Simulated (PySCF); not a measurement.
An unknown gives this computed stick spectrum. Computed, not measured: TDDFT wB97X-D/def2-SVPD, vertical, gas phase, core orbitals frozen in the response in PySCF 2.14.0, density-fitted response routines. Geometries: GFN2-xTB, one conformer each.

```
state  ν̃ (cm⁻¹)       f  main configurations (H = HOMO, L = LUMO)
   S1      45250  0.0010        H→L+2 (60%), H→L (11%), H→L+1 (8%)
   S2      54660   0.022                               H-1→L (80%)
   S3      56020   0.024     H→L (46%), H→L+1 (18%), H-1→L+2 (17%)
   S4      57750   0.117   H-1→L+1 (43%), H-1→L+2 (26%), H→L (12%)
   S5      59050   0.053              H-1→L+2 (40%), H-1→L+1 (40%)
   S6      59750   0.023   H→L+1 (30%), H-2→L+1 (22%), H→L+2 (14%)
   S7      63590   0.026   H-2→L (42%), H→L+1 (16%), H-2→L+1 (12%)
   S8      64450   0.027                H-1→L+4 (54%), H-3→L (12%)
```

Orbital energies (eV): HOMO-3 -10.99, HOMO-2 -10.51, HOMO-1 -9.28, HOMO -9.12, LUMO 1.80, LUMO+1 1.84, LUMO+2 2.31.

Question: Which structure fits? All have the formula C4H9NO2Si.
A. `C[C@H]1O[SiH2]CNC1=O`
B. `C=C(O[SiH3])C(=O)NC`
C. `CO[SiH2]OCCC#N`
D. `COCCO[SiH2]C#N`

Answer: A. Its S1 lies at 5.61 eV; the nearest of the others has S1 at 5.06 eV. S1 is HOMO→LUMO+2 (60%), HOMO→LUMO (11%), HOMO→LUMO+1 (8%). Löwdin shares by element: HOMO oxygen 67%, carbon 19% or more; LUMO carbon 27% or more, silicon 23% (atoms not listed hold the other 49%). At the same level the other candidates give, for their lowest levels:
- `COCCO[SiH2]C#N`: 7.02 eV (f 0.002); 7.28 eV (f 0.004); 7.56 eV (f 0.004); 7.60 eV (f 0.007); 7.77 eV (f 0.000); T1 6.08 eV; HOMO -10.20, LUMO 1.32 eV
- `C=C(O[SiH3])C(=O)NC`: 5.06 eV (f 0.000); 5.98 eV (f 0.068); 6.27 eV (f 0.304); 6.56 eV (f 0.007); 7.12 eV (f 0.000); T1 3.87 eV; HOMO -9.14, LUMO 0.95 eV
- `CO[SiH2]OCCC#N`: 7.53 eV (f 0.001); 7.90 eV (f 0.026); 7.90 eV (f 0.000); 8.24 eV (f 0.005); 8.26 eV (f 0.022); T1 6.62 eV; HOMO -10.34, LUMO 1.86 eV
Triplets come from the Tamm–Dancoff approximation.

Timing: 4 timed runs behind this (TDDFT wB97X-D/def2-SVPD; inputs of 17 atoms) needed 74 to 81 s of wall time each, on one thread of Arm Neoverse V1 or Arm Neoverse V2 (where recorded). Some hosts were shared, so the times are rough.
